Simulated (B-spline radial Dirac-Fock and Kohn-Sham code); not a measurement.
## Photoelectron lines of Fr⁵⁺ at 3350 eV

System: Fr⁵⁺, [Xe] 4f14 5d10 6s2 6p2.

The run's input, task.json:

```json
{"items": [{
  "Z": 87,
  "q": 5,
  "cfg": [[1, 0, 2], [2, 0, 2], [2, 1, 6], [3, 0, 2], [3, 1, 6], [3, 2, 10], [4, 0, 2], [4, 1, 6], [4, 2, 10], [4, 3, 14], [5, 0, 2], [5, 1, 6], [5, 2, 10], [6, 0, 2], [6, 1, 2]],
  "A": 223,
  "rrms": 5.6951,
  "do": ["binding", "quiet", "photo", "scan"],
  "hv": [44.3, 52.9, 85.6, 92.6, 114.0, 130.0, 492.0, 625.0, 651.0, 1400.0, 1560.0, 1670.0, 2330.0, 2570.0, 2890.0, 3350.0, 5430.0, 5890.0, 14900.0, 20000.0, 40100.0, 48200.0, 78400.0, 91200.0]
}]}
```

Command: `python xray_run.py task.json out`

Method: Dirac-Hartree-Slater photoionisation with all multipoles and Dirac-Fock thresholds. Computed with a B-spline atomic structure program. The asymmetry parameter β is from the dipole term alone. Kinetic energies are from the vacuum level. Open shells are spread statistically over j, without multiplet splitting.

The last column is dσ/dΩ = σ/(4π) · [1 − (β/2) P₂(cos θ)] at θ = 90° from the beam of unpolarised light.

| subshell | electrons | binding (eV) | kinetic (eV) | σ (kb) | β | dσ/dΩ (kb/sr) |
| --- | --- | --- | --- | --- | --- | --- |
| 3d3/2 | 4 | 3195.6 | 154.4 | 195 | 0.38 | 17.0 |
| 3d5/2 | 6 | 3060.5 | 289.5 | ? | ? | ? |
| 4s | 2 | 1220.1 | 2129.9 | 9.41 | 1.82 | 1.09 |
| 4p1/2 | 2 | 1072.7 | 2277.3 | 11.7 | 1.63 | 1.31 |
| 4p3/2 | 4 | 904.7 | 2445.3 | 28.0 | 1.61 | 3.12 |
| 4d3/2 | 4 | 666.7 | 2683.3 | 31.1 | 1.35 | 3.31 |
| 4d5/2 | 6 | 635.5 | 2714.5 | 43.1 | 1.36 | 4.60 |
| 4f5/2 | 6 | 322.0 | 3028.0 | 15.6 | 1.06 | 1.57 |
| 4f7/2 | 8 | 314.7 | 3035.3 | 19.5 | 1.04 | 1.95 |
| 5s | 2 | 299.4 | 3050.6 | 2.46 | 1.84 | 0.286 |
| 5p1/2 | 2 | 243.1 | 3106.9 | 2.78 | 1.71 | 0.316 |
| 5p3/2 | 4 | 207.3 | 3142.7 | 6.16 | 1.69 | 0.697 |
| 5d3/2 | 4 | 122.8 | 3227.2 | 5.07 | 1.42 | 0.547 |
| 5d5/2 | 6 | 117.8 | 3232.2 | 6.94 | 1.40 | 0.745 |
| 6s | 2 | 82.37 | 3267.6 | 0.524 | 1.84 | 0.0610 |
| 6p1/2 | 0.67 | 67.77 | 3282.2 | 0.176 | 1.72 | 0.0200 |
| 6p3/2 | 1.33 | 61.31 | 3288.7 | 0.386 | 1.70 | 0.0438 |

Q: What are σ and β for 3d5/2?

A: σ = 273 kb, the largest of all subshells and 42 % of the total, and β = 0.62, which gives dσ/dΩ = 25.1 kb/sr.

Run: 11 s of CPU time on 1 thread of Neoverse-N1 (shared host), peak memory 0.43 GiB.
